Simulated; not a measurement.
The numbers below are computed, except where a source is named.
All-electron atom: Rn II in [Hg] 6p5. Level of theory: scalar-relativistic Kohn-Sham, revPBE, spin-polarised, spherical densities, finite nucleus; open shells are filled with parallel spins first (spin-orbit coupling, left out, can overturn this in heavy ions); Fermi nuclear charge, rms radius 5.6915 fm (a radial shooting solver on a logarithmic mesh with Libxc functionals).

Normalised radial functions P(r) = r R(r), r in bohr:

```
   r/bohr * 7s down (the largest magnitude, 0.525, reaches the edge; | marks zero)
 0.001814                             |*
 0.002931                             | *
 0.004775                             | *
 0.007779                             | *
  0.01257                             |*
  0.02048                            *|
  0.03336                          *  |
  0.05392                           * |
  0.08784                             | *
   0.1431                             |  *
   0.2312                         *   |
   0.3767                           * |
   0.6137                             |       *
   0.9918                        *    |
    1.616                 *           |
    2.632                             |         *
    4.253                             |                          *
    6.929                             |               *
    11.29                             | *
```

7s down (empty): eigenvalue -5.608 eV, 6 radial nodes at r = 0.0173, 0.0702, 0.180, 0.400, 0.884, 2.19 bohr, <r> = 4.92 bohr, 90 % of the charge inside 7.06 bohr.

Timing: the run behind this took 0.43 s (wall time) on one thread of Arm Neoverse N1. The host was shared with other jobs, which can slow a run.
